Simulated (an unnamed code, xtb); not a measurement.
# Relaxing a trial structure of CH6Al2BF

The starting geometry of this gas-phase singlet was built from a drawn formula by distance geometry and a force field; its bonds are those of `FB[CH2][AlH][AlH2]`.

```xyz
11

C     0.7702    0.4123   -0.4976
Al   -0.9404    1.2275   -1.1318
Al   -3.1472   -0.0014   -0.8790
B     0.6618    0.2081    1.1384
F     1.5547    0.8894    1.9600
H    -0.1354   -0.4898    1.4979
H     0.9337   -0.5006   -1.0008
H     1.5935    1.1461   -0.7401
H    -0.9507    2.6383   -1.8823
H    -3.1087   -1.4293   -0.0718
H    -4.4585    0.6172   -1.3817
```

Task: Predict what it relaxes into with r2SCAN-D4/def2-SVP.

Result: It keeps its bonds, and is `FB[CH2][AlH][AlH2]`.

The energy falls by 0.75 eV over 24 steps:

```
step  E − E(last) (eV)
   1             0.747
   4             0.172
   6             0.090
   9             0.076
  11             0.065
  14             0.024
  16             0.009
  19             0.001
  21             0.000
  24             0.000
```

Final geometry (Å):

```xyz
11

C     0.8692    0.5199   -0.3862
Al   -0.7736    1.0763   -1.3610
Al   -3.0251   -0.0397   -0.7405
B     0.4737    0.3568    1.0802
F     0.7487    1.3070    1.9814
H    -0.1783   -0.5885    1.4899
H     1.0246   -0.4655   -0.8708
H     1.6981    1.2094   -0.6098
H    -0.5576    2.1577   -2.5177
H    -3.4858   -1.4320   -1.3791
H    -4.0210    0.6165    0.3247
```

From the same start GFN2-xTB ends elsewhere, differing in Al3–F5 (1.85 against 4.84 Å here).

The end wasn't checked by frequencies. Run with the unnamed code, 55 s on 2 threads of Arm Neoverse V2, with other jobs on the host.
